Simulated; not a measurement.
Calculated with an electronic-structure code (gas phase, PBE0-D4/def2-TZVP geometries, no zero-point term in ΔE). CCSD(T)/CBS adds triple-zeta CCSD(T) − MP2 to the extrapolated MP2 energy (def2 sets, frozen cores). DFT in def2-TZVPP. B3LYP here is the variant with VWN-RPA as its local correlation; programs differ in this. For Ge outer-core shells are correlated without core-valence functions, which leaves a few kJ/mol of doubt a bond. Scalar relativity is left out up to krypton.

`F[C](F)(F)[GeH3]` + `CB(Cl)Cl` → `C[B](Cl)[GeH3]` + `FC(F)(F)Cl`  (formal exchange of groups at a Ge–C bond)

```json
{"level": "B3LYP", "ΔE (kcal/mol)": "32.3"}
{"level": "CAM-B3LYP", "ΔE (kcal/mol)": "32.6"}
```

**Question.** What does CCSD(T)/CBS give? (Best estimate.)

**Answer.** The calculation gave: +31.5 kcal/mol. The listed levels differ from it by 0.8, 1.1 kcal/mol.

**Question.** What do rigid-rotor, harmonic-oscillator terms from PBE0-D4/def2-TZVP frequencies (298.15 K, 1 bar) make of the CCSD(T)/CBS value? (An estimate is asked.)

**Answer.** Computed: ΔZPE = -0.4 kcal/mol, ΔH = +31.2 kcal/mol, ΔS = 11 J/(mol·K), ΔG = +30.4 kcal/mol. Modes under 50 cm⁻¹ make the entropy rough.

Largest T1 diagnostic among the species: 0.012.

Leaving LDA and LC-ωPBE aside and taking each functional with its dispersion term where it has one, the values, not all of them listed here, spread over 2.7 kcal/mol, from PBE-D4 to B2PLYP. LDA lies −1.2 kcal/mol from PBE without D4. At CCSD(T), def2-SVP lies +1.3 kcal/mol from the extrapolated value and def2-TZVPP +0.1 kcal/mol.

CCSD(T)/CBS has its own doubt, a few kJ/mol and more with outer-core shells, so smaller differences from it don't rank the levels.

Wall-clock times of runs on species here (5 to 10 atoms): PBE-D4/def2-TZVPP single point (4 runs), 1.4 to 2.5 s each; PBE0-D4/def2-TZVPP single point (4 runs), 1.3 to 3.1 s each; PBE0-D4/def2-TZVP relaxation (4 runs), 11 s to 1.7 min each; CCSD(T)/def2-TZVPP single point (4 runs), 14 s to 2.3 min each. They ran on 2 to 4 threads of Arm Neoverse V1 or Arm Neoverse V2 (where recorded). Some hosts were shared with other jobs. The program was a development build.
